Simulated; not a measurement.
# Worked example: C4H3F3 + C3H4F4O → C4H4F2 + C3H3F5O

Species: C4H3F3 `FC1=CC(F)C1F`, singlet; C3H4F4O `OC(F)(CF)C(F)F`, singlet; C4H4F2 `FC1=CC(F)C1`, singlet; C3H3F5O `OC(F)(C(F)F)C(F)F`, singlet. The partners trade F for H; both sit on C, so the bond types are kept.

Shapes, held fixed at every level: PBE0-D4/def2-TZVP. Flexible molecules stand in one conformer, not always the lowest. Programs: an electronic-structure code. The zero-point and thermal change to 298 K, harmonic and unscaled (PBE0-D4/def2-TZVP), is -1.1 kJ/mol.

At MP2/def2-TZVPP; 1 Eh = 2625.50 kJ/mol:

```
species  energy (Eh)
 C4H3F3  -453.020169
C3H4F4O  -590.525289
 C4H4F2  -353.889423
C3H3F5O  -689.664064
```

Question: Work out ΔH(298 K) of the reaction at this level.

Answer: 
1. Products less reactants: (-353.889423) + (-689.664064) − [(-453.020169) + (-590.525289)] = -0.008029 Eh = -21.1 kJ/mol.
2. With the thermal change: -21.1 + (-1.1) = -22.2 kJ/mol.

Other levels give -33.1 (MP2/def2-SVP) to -16.9 kJ/mol (B3LYP-D4/def2-TZVPP). No measured value is set beside it here.

Time and hardware: 32 timed runs behind this (inputs of 10 to 12 atoms) took 1.1 s to 4.1 min of wall time each (median 9 s), on 4 to 8 threads of various AMD EPYC and Arm Neoverse processors, plus one NVIDIA H100 GPU for 8 of the runs. The hosts and some GPUs were shared, so the times are rough. The program was a development build.
